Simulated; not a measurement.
Reactions of `[OH][SnH2][SiH2]Cl`.

Program: an electronic-structure code. Geometries: PBE0-D4/def2-TZVP. ΔE: electronic, gas phase. CCSD(T)/CBS adds triple-zeta CCSD(T) − MP2 to the extrapolated MP2 energy (def2 sets, frozen cores). def2 core potentials past Kr. For I, Sn outer-core shells are correlated without core-valence functions, which leaves a few kJ/mol of doubt a bond. One conformer a species, not always the lowest.

Question: Order these by ΔE at CCSD(T)/CBS, lowest first. (Best estimate.)
A. `[OH][SnH2][SiH2]Cl` + HI → `Cl[SiH2]I` + `[OH][SnH3]`
B. `[OH][SnH2][SiH2]Cl` + `C=CN(C)C` → `C[N](C)[SnH2][OH]` + `C=C[SiH2]Cl`
C. `[OH][SnH2][SiH2]Cl` → `Cl[SiH2][O][SnH3]`
D. `[OH][SnH2][SiH2]Cl` → `[SiH3][O][SnH2][Cl]`

Answer: C (-26.6 kcal/mol), D (-22.2 kcal/mol), A (-15.2 kcal/mol), B (-2.9 kcal/mol).

Largest T1 diagnostic: 0.014, for `[OH][SnH3]`.

Wall times of runs on species here: PBE0-D4/def2-TZVP vibrational analysis (6 runs), 3.6 s to 3.2 min each. They ran on 2 to 4 threads of Arm Neoverse V1 or Intel Xeon Platinum 8581C (where recorded). Some shared hosts; development build.
